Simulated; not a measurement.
Results of a calculation; reference values are marked as such.
Species: Fr4+. Configuration: [Xe] 4f14 5d9 6s2 6p4 (not the ground configuration).

Level of theory: scalar-relativistic Kohn-Sham, PBE, spin-polarised, spherical densities, point nucleus; open shells are filled with parallel spins first (spin-orbit coupling, left out, can overturn this in heavy ions) (a radial shooting solver on a logarithmic mesh with Libxc functionals).

Energy parts (eV):
| part | energy |
|---|---|
| total | -659959.40 |
| kinetic | 760521.60 |
| electron-nucleus | -1654523.63 |
| Hartree | 245639.04 |
| exchange-correlation | -11596.40 |

Orbitals (lengths in bohr, moments of r in powers of bohr; <r^-3> diverges for s and p1/2; r(max) is where P^2 peaks):
[
 {"orbital": "1s up", "occ.": "1", "eigenvalue (eV)": "-101469.7", "<r^2>": "0.0003051", "<r^-3>": "-", "r(max)": "0.008941"},
 {"orbital": "1s down", "occ.": "1", "eigenvalue (eV)": "-101469.7", "<r^2>": "0.0003051", "<r^-3>": "-", "r(max)": "0.008941"},
 {"orbital": "2s up", "occ.": "1", "eigenvalue (eV)": "-18602.88", "<r^2>": "0.004594", "<r^-3>": "-", "r(max)": "0.05249"},
 {"orbital": "2s down", "occ.": "1", "eigenvalue (eV)": "-18602.69", "<r^2>": "0.004594", "<r^-3>": "-", "r(max)": "0.05249"},
 {"orbital": "2p up", "occ.": "3", "eigenvalue (eV)": "-15724.98", "<r^2>": "0.004005", "<r^-3>": "37620", "r(max)": "0.04426"},
 {"orbital": "2p down", "occ.": "3", "eigenvalue (eV)": "-15724.79", "<r^2>": "0.004005", "<r^-3>": "37620", "r(max)": "0.04426"},
 {"orbital": "3s up", "occ.": "1", "eigenvalue (eV)": "-4625.696", "<r^2>": "0.02945", "<r^-3>": "-", "r(max)": "0.1482"},
 {"orbital": "3s down", "occ.": "1", "eigenvalue (eV)": "-4625.584", "<r^2>": "0.02945", "<r^-3>": "-", "r(max)": "0.1482"},
 {"orbital": "3p up", "occ.": "3", "eigenvalue (eV)": "-3815.007", "<r^2>": "0.03102", "<r^-3>": "8929", "r(max)": "0.1497"},
 {"orbital": "3p down", "occ.": "3", "eigenvalue (eV)": "-3814.883", "<r^2>": "0.03102", "<r^-3>": "8929", "r(max)": "0.1497"},
 {"orbital": "3d up", "occ.": "5", "eigenvalue (eV)": "-3052.972", "<r^2>": "0.02575", "<r^-3>": "1039", "r(max)": "0.1221"},
 {"orbital": "3d down", "occ.": "5", "eigenvalue (eV)": "-3052.804", "<r^2>": "0.02575", "<r^-3>": "1039", "r(max)": "0.1221"},
 {"orbital": "4s up", "occ.": "1", "eigenvalue (eV)": "-1156.105", "<r^2>": "0.1382", "<r^-3>": "-", "r(max)": "0.3315"},
 {"orbital": "4s down", "occ.": "1", "eigenvalue (eV)": "-1155.881", "<r^2>": "0.1382", "<r^-3>": "-", "r(max)": "0.3315"},
 {"orbital": "4p up", "occ.": "3", "eigenvalue (eV)": "-890.8441", "<r^2>": "0.1597", "<r^-3>": "2273", "r(max)": "0.3519"},
 {"orbital": "4p down", "occ.": "3", "eigenvalue (eV)": "-890.6279", "<r^2>": "0.1597", "<r^-3>": "2273", "r(max)": "0.3519"},
 {"orbital": "4d up", "occ.": "5", "eigenvalue (eV)": "-604.1392", "<r^2>": "0.1763", "<r^-3>": "237.8", "r(max)": "0.3560"},
 {"orbital": "4d down", "occ.": "5", "eigenvalue (eV)": "-603.8903", "<r^2>": "0.1762", "<r^-3>": "237.9", "r(max)": "0.3561"},
 {"orbital": "4f up", "occ.": "7", "eigenvalue (eV)": "-292.9152", "<r^2>": "0.1860", "<r^-3>": "51.15", "r(max)": "0.3141"},
 {"orbital": "4f down", "occ.": "7", "eigenvalue (eV)": "-292.6324", "<r^2>": "0.1857", "<r^-3>": "51.18", "r(max)": "0.3141"},
 {"orbital": "5s up", "occ.": "1", "eigenvalue (eV)": "-269.7098", "<r^2>": "0.6242", "<r^-3>": "-", "r(max)": "0.7029"},
 {"orbital": "5s down", "occ.": "1", "eigenvalue (eV)": "-268.7216", "<r^2>": "0.6234", "<r^-3>": "-", "r(max)": "0.7026"},
 {"orbital": "5p up", "occ.": "3", "eigenvalue (eV)": "-190.9315", "<r^2>": "0.7964", "<r^-3>": "492.0", "r(max)": "0.7807"},
 {"orbital": "5p down", "occ.": "3", "eigenvalue (eV)": "-189.8334", "<r^2>": "0.7949", "<r^-3>": "493.2", "r(max)": "0.7804"},
 {"orbital": "5d up", "occ.": "5", "eigenvalue (eV)": "-103.8266", "<r^2>": "1.169", "<r^-3>": "39.91", "r(max)": "0.9001"},
 {"orbital": "5d down", "occ.": "4", "eigenvalue (eV)": "-102.5688", "<r^2>": "1.163", "<r^-3>": "40.13", "r(max)": "0.8995"},
 {"orbital": "6s up", "occ.": "1", "eigenvalue (eV)": "-69.5201", "<r^2>": "3.033", "<r^-3>": "-", "r(max)": "1.531"},
 {"orbital": "6s down", "occ.": "1", "eigenvalue (eV)": "-67.6175", "<r^2>": "3.028", "<r^-3>": "-", "r(max)": "1.524"},
 {"orbital": "6p up", "occ.": "3", "eigenvalue (eV)": "-50.1219", "<r^2>": "4.276", "<r^-3>": "86.69", "r(max)": "1.801"},
 {"orbital": "6p down", "occ.": "1", "eigenvalue (eV)": "-48.1787", "<r^2>": "4.335", "<r^-3>": "86.13", "r(max)": "1.800"}
]

The highest occupied level is 6p down at -48.179 eV. Summed over all electrons, <r^2> = 45.88 bohr^2, which gives a Langevin (diamagnetic) susceptibility term of -36.3 x 10^-6 cm^3/mol.

The run behind this needed 0.36 s of wall time on one thread (processor not recorded).
